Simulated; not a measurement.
Starting geometry of a relaxation: C4H12Si (intended: SMILES CC[C@@H](C)[SiH3]), positions of C4 and Si5 exchanged.

```xyz
17

C     -1.8706     0.9443    -0.5480
C     -0.3430     0.8810    -0.5321
C      0.2003    -0.1532     0.4737
C      2.0662     0.0396     0.6331
Si    -0.1285    -1.5930     0.0622
H     -2.2645     1.1019     0.4785
H     -2.2992     0.0126    -0.9715
H     -2.1977     1.7928    -1.1853
H      0.0309     1.8915    -0.2556
H      0.0248     0.6521    -1.5565
H     -0.2345     0.0430     1.4778
H      0.3348    -2.3117     0.7717
H      0.2476    -1.8060    -0.9616
H     -1.2241    -1.7651     0.0883
H      2.5770    -0.9226     1.6206
H      2.3827     1.4056     1.0755
H      2.6979    -0.2127    -0.6706
```
Charge 0, spin multiplicity 1.

**Question.** Does this structure survive relaxation with PBE0/def2-TZVP, restricted, and what comes out?

**Answer.** After 12 energy evaluations the energy has fallen by 14.05 eV and it is the intended molecule with like atoms exchanged, as the stereoisomer CC[C@H](C)[SiH3]. Against the start: Newly counted as bonds: C3–C4 (1.88 → 1.53 Å), C4–H15 (1.47 → 1.09 Å), C4–H16 (1.47 → 1.09 Å), C4–H17 (1.47 → 1.09 Å). The end point (C1): minimum.

Final geometry:
```xyz
17

C     -1.7615     1.0417    -0.5307
C     -0.2431     0.9948    -0.4861
C      0.3404    -0.0244     0.4953
C      1.8582     0.1247     0.5976
Si    -0.0916    -1.8130     0.0673
H     -2.1782     1.2420     0.4605
H     -2.1899     0.0992    -0.8809
H     -2.1096     1.8297    -1.2023
H      0.1380     1.9876    -0.2144
H      0.1490     0.7924    -1.4903
H     -0.0938     0.1684     1.4864
H      0.6243    -2.7347     0.9925
H      0.3439    -2.1148    -1.3264
H     -1.5475    -2.1032     0.1731
H      2.2895    -0.5528     1.3384
H      2.1299     1.1466     0.8819
H      2.3423    -0.0840    -0.3618
```

Another start of this set ends 0.46 eV lower at this level (C[SiH2]C(C)C; C1). Bonds are judged by distance (1.2 times the sum of covalent radii, 1.32 for bridging hydrogen, 1.5 where pieces are held stiffly; atoms across a flat four-ring of two O, N, S or halogen bridges, and doubly bridged s-block atoms, are not joined).
